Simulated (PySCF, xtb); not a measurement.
In(H)(F)2(NH3) (F₂H₄InN), SMILES N.[F][InH][F] (of its parts, which are bonded in the computed structure), neutral, multiplicity 1.

Harmonic wavenumbers (cm⁻¹) from xtb with GFN2-xTB at its own minimum, in rising order: 93, 98, 136, 140, 273, 323, 342, 353, 394, 453, 506, 1180, 1458, 1476, 1749, 3344, 3345, 3398.

Problem. What does B3LYP-D3(BJ)/def2-SVP (PySCF) give at its own minimum? (An estimate is asked for; the answer gives what the named calculation found.)

Solution. 59, 117, 148, 196, 322, 418, 431, 568, 573, 579, 602, 1130, 1597, 1637, 1847, 3446, 3564, 3599. Paired by order, the mean absolute difference is 108 cm⁻¹ and the zero-point energies are 27.3 and 29.8 kcal/mol.
